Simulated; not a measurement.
Dispersion coefficients C6 (hartree bohr^6) between ground-configuration atoms and ions, from the Casimir-Polder integral (3/pi) of alpha_A(iw) alpha_B(iw). All-electron calculation, scalar-relativistic Kohn-Sham, exchange-only LDA, spin-polarised, spherical densities, finite nucleus; open shells are filled with parallel spins first (spin-orbit coupling, left out, can overturn this in heavy ions); Fermi nuclear charge, rms radius of each element as measured or else 0.836 A^(1/3) + 0.57 fm. Program: a radial shooting solver on a logarithmic mesh with Libxc functionals. Response by self-consistent Sternheimer equations with the Hartree and adiabatic exchange-only LDA kernel, the relativistic mass of each level held fixed and spin-orbit coupling left out. For heavy and open-shell atoms this level of theory can miss by tens of per cent.

| C6 | Er+ | Cu3+ | At | Pd3+ | Co | Rn2+ | Sb | Rf | Ce3+ |
|---|---|---|---|---|---|---|---|---|---|
| Er+ | 506.2 |  |  |  |  |  |  |  |  |
| Cu3+ | 30.96 | 4.089 |  |  |  |  |  |  |  |
| At | 508.3 | 38.62 | 565.3 |  |  |  |  |  |  |
| Pd3+ | 77.17 | 9.221 | 95.44 | 21.37 |  |  |  |  |  |
| Co | 480.0 | 29.17 | 492.7 | 73.54 | 460.1 |  |  |  |  |
| Rn2+ | 225.1 | 21.80 | 268.1 | 52.30 | 217.9 | 137.3 |  |  |  |
| Sb | 532.4 | 36.48 | 572.3 | 91.10 | 514.3 | 262.8 | 587.4 |  |  |
| Rf | 856.3 | 51.72 | 862.5 | 129.7 | 813.0 | 381.4 | 902.9 | 1460 |  |
| Ce3+ | 121.8 | 13.52 | 149.1 | 31.80 | 116.9 | 79.86 | 143.5 | 205.5 | 47.82 |

Static polarisabilities (bohr^3): Er+ ([Xe] 4f12 6s1) 63.33, Cu3+ ([Ar] 3d8) 1.744, At ([Hg] 6p5) 44.98, Pd3+ ([Kr] 4d7) 4.636, Co ([Ar] 3d7 4s2) 54.37, Rn2+ ([Hg] 6p4) 15.87, Sb ([Kr] 4d10 5s2 5p3) 52.36, Rf ([Rn] 5f14 6d2 7s2) 127.5, Ce3+ ([Xe] 4f1) 7.768. The combination rule 2 Ca Cb / ((alpha_b/alpha_a) Ca + (alpha_a/alpha_b) Cb) gives 79.62 for Ce3+-Rn2+, against 79.86 from the integral.

Timing: 9 timed runs behind this needed 0.69 to 2.9 s of wall time each (median 1.3 s), on one thread (processor not recorded).
